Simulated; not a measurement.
Ti(NMeEt)Cl3 (C3H8Cl3NTi) was relaxed with PBE0-D4 (def2-SVP) in these states: neutral singlet, neutral triplet. The geometries follow in no particular order.

A:

Cartesian coordinates in Å:
```
Ti 2.0090 0.2855 -0.2792
N 0.3149 -0.3317 -0.0763
C -0.1872 -1.0022 -1.2547
C -0.5950 -0.1969 1.0471
C -1.6322 0.8991 0.8504
H -0.4849 -2.0388 -1.0152
H -1.0500 -0.4685 -1.6900
H 0.5905 -1.0551 -2.0341
H -1.0889 -1.1732 1.2103
H 0.0003 0.0122 1.9478
H -2.2978 0.9509 1.7248
H -1.1415 1.8766 0.7326
H -2.2593 0.7205 -0.0357
Cl 1.9785 1.6682 -1.9880
Cl 3.2937 -1.4444 -0.7199
Cl 2.5499 1.2977 1.5803
```

B:

Cartesian coordinates in Å:
```
Ti 1.5746 0.6111 -1.3197
N -0.2467 0.3813 -0.3153
C -1.0071 1.5201 0.0845
C -0.7393 -0.9060 0.0894
C 0.1227 -1.4820 1.2152
H -1.9958 1.4986 -0.4134
H -1.1943 1.4932 1.1746
H -0.4949 2.4522 -0.1852
H -1.7958 -0.8372 0.4015
H -0.6629 -1.5759 -0.7844
H -0.2934 -2.4517 1.5239
H 1.1533 -1.6404 0.8677
H 0.1416 -0.8121 2.0871
Cl 2.6381 1.3399 0.5020
Cl 0.7656 1.9079 -2.9532
Cl 2.0345 -1.4990 -1.9745
```

Question: Judge from the bond lengths which geometry belongs to which state (an estimate).

Answer: A is the neutral singlet (Ti1–C3 2.726 Å, Ti1–N2 1.814 Å, Ti1–Cl16 2.185 Å); B is the neutral triplet (Ti1–C3 3.076 Å, Ti1–N2 2.093 Å, Ti1–Cl16 2.257 Å).

At PBE0-D4/def2-TZVP a singlet lies 1.49 eV below the neutral triplet.

Cost: of two timed runs behind this (PBE0-D4/def2-SVP relaxation; inputs of 16 atoms), the shorter needed 84 s of wall time and the longer 2.8 min, on 4 threads of Arm Neoverse V2. Launch command: `dft run in.yaml --threads 4 --pin off --events-out ev --progress --plain --max-ram 4787MiB`. The hosts were shared, so the times are rough. The program was a development build.
